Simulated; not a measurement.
Problem. The hassium ion Hs2+, [Rn] 5f14 6d5 7s1. Method: non-relativistic Kohn-Sham, PBE, spin-polarised, spherical densities, point nucleus; computed with a radial shooting solver on a logarithmic mesh with Libxc functionals. Every spin shell is full or empty, so the densities are truly spherical. Functionals are evaluated on that one density, not self-consistently. Rank these exchange functionals by their error against the exact value of the orbitals, and give that value: LDA, revPBE, PW86, WC, SOGGA, G96, SCAN, r2SCAN.

Solution. Exact: -561.004 hartree. From best to worst, with 100 (|E| - |E exact|)/|E exact| (equal figures are ties): SCAN -0.04, r2SCAN -0.26, revPBE -0.28, G96 +0.46, PW86 -0.50, WC -0.56, SOGGA -1.61, LDA -3.33.

The calculation behind this needed 0.4 s on one thread (processor not recorded).
